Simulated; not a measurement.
A made-up structure of C$_{2}$H$_{2}$SSi, singlet:

C1  (-0.579, -0.056, -0.545)
Si2  (-0.395, 1.495, -1.048)
C3  (0.374, -0.947, 0.786)
S4  (0.151, -2.476, 1.235)
H5  (-0.776, 2.568, -1.897)
H6  (1.134, -0.327, 1.265)
(Å)

It is relaxed with PBE-D4/def2-SVP and then PBE0-D4/def2-TZVP. Atoms count as bonded within 1.22 times the sum of their covalent radii (H–H: 0.88 Å). The end point is not checked to be a true minimum.

**Question.** Does its bonding change? (Judge from chemistry; the calculation decides.)

**Answer.** Computed: Yes. Formed: C1–C3, C1–S4; broken: none.

Where it ends: The first stage lowers the energy by 2.49 eV in 15 steps. It ends as C₂H₂SSi ([SiH][C]1[CH][S]1):
```xyz
6
angstrom
C 0.0084 0.1779 -0.0608
Si -0.1850 1.7755 -0.8735
C 0.5533 -0.6200 0.8258
S -0.4989 -1.7669 0.1348
H -1.2576 1.3286 -1.8498
H 1.2882 -0.6375 1.6198
```

Labels in which every atom is bracketed show which atoms are joined, not bond orders.

For scale, one of the runs: PBE0-D4/def2-TZVP relaxation, 148 basis functions, launched by `dft run in.yaml --threads 2 --pin off --events-out ev --progress --plain --max-ram 4352MiB`. The run took about 31 s on 2 CPU threads of an Arm Neoverse V2 (shared host).
